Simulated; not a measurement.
The americium ion Am+, configuration [Rn] 5f7 7s1. All-electron calculation, scalar-relativistic Kohn-Sham, exchange-only r2SCAN, spin-polarised, spherical densities, finite nucleus; open shells are filled with parallel spins first (spin-orbit coupling, left out, can overturn this in heavy ions); meta-GGA in the generalised Kohn-Sham scheme; Fermi nuclear charge, rms radius 5.9048 fm. Program: a radial shooting solver on a logarithmic mesh with Libxc functionals.

Normalised radial functions P(r) = r R(r), r in bohr:

r,5d down,6s down,7s up
0.003051,0.0006,0.1235,0.0409
0.00358,0.0009,0.1288,0.0426
0.004202,0.0014,0.1321,0.0437
0.004931,0.0021,0.1327,0.0439
0.005786,0.0032,0.1298,0.0429
0.00679,0.0048,0.1224,0.0405
0.007968,0.0072,0.1095,0.0362
0.009351,0.0108,0.0901,0.0298
0.01089,0.0158,0.0651,0.0215
0.01277,0.0233,0.0316,0.0104
0.01499,0.0343,-0.0088,-0.0029
0.01759,0.0498,-0.0543,-0.0180
0.02065,0.0714,-0.1018,-0.0337
0.02423,0.1009,-0.1463,-0.0484
0.02843,0.1399,-0.1808,-0.0598
0.03336,0.1898,-0.1972,-0.0652
0.03915,0.2507,-0.1871,-0.0618
0.04595,0.3207,-0.1444,-0.0477
0.05392,0.3941,-0.0678,-0.0223
0.06327,0.4611,0.0354,0.0118
0.07425,0.5061,0.1471,0.0487
0.08644,0.5107,0.2352,0.0778
0.1014,0.4551,0.2772,0.0916
0.119,0.3219,0.2396,0.0789
0.1397,0.1094,0.1145,0.0373
0.1639,-0.1609,-0.0733,-0.0249
0.1924,-0.4396,-0.2639,-0.0878
0.2258,-0.6548,-0.3775,-0.1246
0.2649,-0.7289,-0.3466,-0.1131
0.3109,-0.6084,-0.1549,-0.0481
0.3648,-0.2895,0.1407,0.0504
0.4282,0.1694,0.4220,0.1419
0.5024,0.6616,0.5572,0.1815
0.5896,1.0608,0.4622,0.1417
0.6864,1.2658,0.1682,0.0358
0.8055,1.2688,-0.2596,-0.1093
0.9453,1.0924,-0.6666,-0.2320
1.109,0.8206,-0.9345,-0.2808
1.302,0.5419,-1.0108,-0.2313
1.528,0.3168,-0.9155,-0.0931
1.793,0.1630,-0.7158,0.0978
2.104,0.0727,-0.4870,0.2958
2.469,0.0277,-0.2881,0.4619
2.897,0.0088,-0.1467,0.5667
3.4,0.0022,-0.0627,0.5962
3.99,0.0004,-0.0219,0.5525
4.645,0.0001,-0.0065,0.4577
5.451,0.0000,-0.0014,0.3293
6.396,0.0000,-0.0002,0.2042
7.506,0.0000,0.0000,0.1073
8.809,0.0000,0.0000,0.0469
10.34,0.0000,0.0000,0.0167
12.13,0.0000,0.0000,0.0048

5d down: eigenvalue -114.61 eV, 2 radial nodes at r = 0.149, 0.405 bohr, <r> = 0.823 bohr, 90 % of the charge inside 1.20 bohr. 6s down: eigenvalue -53.583 eV, 5 radial nodes at r = 0.0145, 0.0601, 0.155, 0.339, 0.733 bohr, <r> = 1.42 bohr, 90 % of the charge inside 2.03 bohr. 7s up: eigenvalue -9.004 eV, 6 radial nodes at r = 0.0145, 0.0601, 0.154, 0.337, 0.715, 1.66 bohr, <r> = 3.80 bohr, 90 % of the charge inside 5.47 bohr.

Time and hardware: the run behind this took 0.41 s of wall time on one thread (processor not recorded).
